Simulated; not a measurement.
Reactions of `C=C([SiH3])[SiH2][SiH3]`.

Program: an electronic-structure code. Geometries: PBE0-D4/def2-TZVP. ΔE: electronic, gas phase. CBS: MP2 limit from def2 TZ/QZ plus the TZ coupled-cluster correction, frozen cores. This one scheme is used for every species. DFT in def2-TZVPP. def2 core potentials past Kr. For Ge, In, Se, Sn outer-core shells are correlated without core-valence functions, which leaves a few kJ/mol of doubt a bond. Scalar relativity is left out up to krypton. Each species was taken in one conformer, which may not be the lowest.

| reaction | CCSD/CBS(def2) (kcal/mol) | ωB97M-V (kcal/mol) | CCSD(T)/CBS(def2) (kcal/mol) |
| --- | --- | --- | --- |
| `C=C([SiH3])[SiH2][SiH3]` + `[NH2][InH][OH]` → `[OH][InH][NH][SiH3]` + `C=C[SiH2][SiH3]` | -13.9 | -13.0 | -13.3 |
| `C=C([SiH3])[SiH2][SiH3]` + acetylene → `C#CC(=C)[SiH3]` + disilane | 2.0 | 1.7 | 2.1 |
| `C=C([SiH3])[SiH2][SiH3]` + `N[SiH](N)N` → `N[SiH](N)N[SiH3]` + `C=C[SiH2][SiH3]` | -12.5 | -12.3 | -11.9 |
| `C=C([SiH3])[SiH2][SiH3]` + `C[O][GeH]([OH])[Cl]` → `C[O][GeH]([Cl])[O][SiH3]` + `C=C([SiH3])[SiH3]` | -24.6 | -24.2 | -23.7 |
| `C=C([SiH3])[SiH2][SiH3]` + `[BH2][SnH2][CH3]` → `[BH2][SnH]([CH3])[SiH3]` + `C=C([SiH3])[SiH3]` | -7.7 | -7.2 | -7.7 |
| `C=C([SiH3])[SiH2][SiH3]` + `O[SiH2][SeH]` → `O[SiH2][Se][SiH3]` + `C=C[SiH2][SiH3]` | -15.1 | -14.4 | -14.9 |
| `C=C([SiH3])[SiH2][SiH3]` + `CSS` → `CSS[SiH2][SiH3]` + `C=C[SiH3]` | -13.4 | -13.1 | -13.5 |
| `C=C([SiH3])[SiH2][SiH3]` + `O=CO` → `O=CO[SiH2][SiH3]` + `C=C[SiH3]` | -17.8 | -17.2 | -17.1 |
| `C=C([SiH3])[SiH2][SiH3]` + `C=CS` → `C=CS[SiH3]` + `C=C([SiH3])[SiH3]` | -12.6 | -13.0 | -12.5 |
| `C=C([SiH3])[SiH2][SiH3]` + HCl → `C=C(Cl)[SiH2][SiH3]` + SiH₄ | 13.5 | 12.5 | 13.3 |

Largest T1 diagnostic: 0.016, for `O=CO`.

Wall times of runs on species here (2 to 15 atoms): PBE0-D4/def2-TZVPP single point (26 runs), 0.2 to 6.5 s each on 2 to 4 threads, plus one NVIDIA H100 GPU for 2 of the runs; PBE0-D4/def2-TZVP vibrational analysis (17 runs), 1.5 s to 3.6 min each on 2 to 4 threads. They ran on various AMD EPYC, Arm Neoverse and Intel Xeon processors (where recorded). Some hosts and some GPUs were shared, so the times are rough. The program was a development build.
